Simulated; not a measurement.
Total energies of Ga(S2COMe)3 (C6H9GaO3S6) from the program at PBE0-D4/def2-TZVP, gas phase (1 Eh = 27.2114 eV = 2625.5 kJ/mol). The reference geometry is relaxed at r2SCAN-D4/def2-SVP.

| state | geometry | energy (Eh) |
| --- | --- | --- |
| charge 0 singlet | reference | -4772.55081 |
| charge 1 doublet | reference | -4772.25263 |
| free Ga atom (doublet) | – | -1924.55212 |
| free S atom (triplet) | – | -397.97371 |
| free C atom (triplet) | – | -37.80537 |
| free O atom (triplet) | – | -75.01860 |
| free H atom (doublet) | – | -0.50104 |

Single mean-field runs in def2-TZVP are fitted with def2-universal-jkfit.

(1) Work out the vertical ionisation energy to the doublet.

(2) What is the binding energy per atom against free atoms?

(1) E(charge 1 doublet) − E(charge 0 singlet) = -4772.25263 − (-4772.55081) = 0.29818 Eh = 8.11 eV. For comparison, −ε of the highest occupied level is 6.73 eV at this level, 1.38 eV less.

(2) Atoms: 1 × (-1924.55212) + 6 × (-397.97371) + 6 × (-37.80537) + 3 × (-75.01860) + 9 × (-0.50104) = -4768.79176 Eh. Binding: -4768.79176 − (-4772.55081) = 3.75905 Eh = 102.29 eV, or 4.09 eV for each of 25 atoms (no zero-point energy, no counterpoise term).

Of two timed runs behind this (PBE0-D4/def2-TZVP single point; inputs of 25 atoms), the shorter needed 4.3 s of wall time and the longer 13 s, on one NVIDIA H100 GPU, with 2 threads of AMD EPYC 7R13. The hosts and some GPUs were shared, and the program was a development build.
